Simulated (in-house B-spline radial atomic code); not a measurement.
# RPA and G0W0 on r2SCAN0: Lv4+

Configuration [Rn] 5f14 6d10 7s2, mean-field start r2SCAN0. Computed with an all-electron radial atomic-structure program (B-spline basis): all electrons, scalar-relativistic (spin-free one-electron X2C), finite nucleus, each spin shell either full or empty, empty states to l = 9 with an (l + 1/2)⁻⁴ tail; G0W0 by contour deformation at full frequency.

The configuration is carried over from the isoelectronic series.

Without the two-electron picture change, the correlation of inner shells comes somewhat too large for so heavy an element.

Command:
```bash
python run_gw.py task.json out
```
Settings (radii: box in bohr, nucleus in fm):
```
Z                        116
electrons                112
configuration            [Rn] 5f14 6d10 7s2
hamiltonian              x2c
method                   r2scan0
lmax                     9
rms_radius               6.12259
spin_polarised           False
box_radius               11.96
intervals                66
ion_configuration        [Rn] 5f14 6d10 7s1
```

Time taken, with all properties: 12 s on 1 thread of AMD EPYC 9R45 96-Core Processor, on a shared host.

Energies (hartree):

```csv
term,value
mean-field total,-51788.21969
Hartree-Fock functional on these orbitals,-51774.28963
direct second order,-12.373
second-order exchange,2.9581
SOSEX correction,2.8185
```

What is the RPA correlation energy, and what remains with SOSEX?

RPA gives -11.006 hartree (-2.67 eV per electron); RPA + SOSEX gives -8.188, and the second-order doubles -9.415 hartree (no singles). RPA lacks exchange-type terms and so overcorrelates at short range.

Quasi-particle levels (eV):

```tsv
level	occupied	mean field	Σx - vxc	Σc	QP weight	G0W0
7s	yes	-58.33	-2.62	?	?	?
6d	yes	-66.04	-4.87	-0.55	0.956	-71.46
7p	no	-35.26	3.73	-1.38	0.975	-32.91
```

G0W0 = mean field + (Σx - vxc) + Σc, with Σc (partial-wave tail included) taken at the quasi-particle energy. Only the outer levels were computed. Levels of low weight are left out.

Where does G0W0 put 7s?

At -62.97 eV, with Σc = -2.01 eV and a quasi-particle weight of 0.967.

What does it cost to remove one electron (to [Rn] 5f14 6d10 7s1) by differences of total energies, each species on its own start (correlation terms add to the Hartree-Fock functional)?

r2SCAN0 62.19 eV, Hartree-Fock functional 60.42 eV, + RPA 62.76 eV, + RPA + SOSEX 62.32 eV, + second order 63.82 eV.
